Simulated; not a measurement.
The table gives one normalised radial function P(r) = r R(r) (large component) of Hs3+ in [Rn] 5f14 6d4 7s1 (r in bohr). All-electron calculation, Dirac Kohn-Sham, RPBE, spin-unpolarised, spherical densities, point nucleus; open shells fill j = l - 1/2 first. Program: a radial shooting solver on a logarithmic mesh with Libxc functionals.

r            P
0.0004642   0.0000
0.0007383   0.0000
0.001165    0.0000
0.001853    0.0000
0.002946    0.0000
0.004649    0.0000
0.007393    0.0001
0.01176     0.0007
0.01855     0.0034
0.0295      0.0160
0.04693     0.0652
0.07404     0.2099
0.1177      0.4963
0.1873      0.6822
0.2955      0.1980
0.4699     -0.8508
0.7474     -1.2035
1.179      -0.6844
1.875      -0.1845
2.983      -0.0199
4.706      -0.0006
7.484      0.0000

Which n and l does it have? It may be an empty orbital.

Answer. n = 5, l = 3: the number of nodes gives n - l - 1 = 1, the rise at small r points to l (this Dirac orbital starts as r^gamma with gamma = sqrt((l + 1)^2 - (Z/c)^2) = 3.92; the j = 7/2 orbital of l + 1 starts with the same power, but with a smaller coefficient, and then steepens), and the extent must fit the shell. The curve is that of 5f7/2; the two j differ most near the nucleus, where j = l - 1/2 has the larger amplitude, and in heavy atoms j = l - 1/2 is also the more compact. 5f7/2: eigenvalue -70.931 eV, 1 radial node at r = 0.324 bohr, <r> = 0.813 bohr, 90 % of the charge inside 1.24 bohr.

The run behind this needed 0.34 s on one thread (processor not recorded).
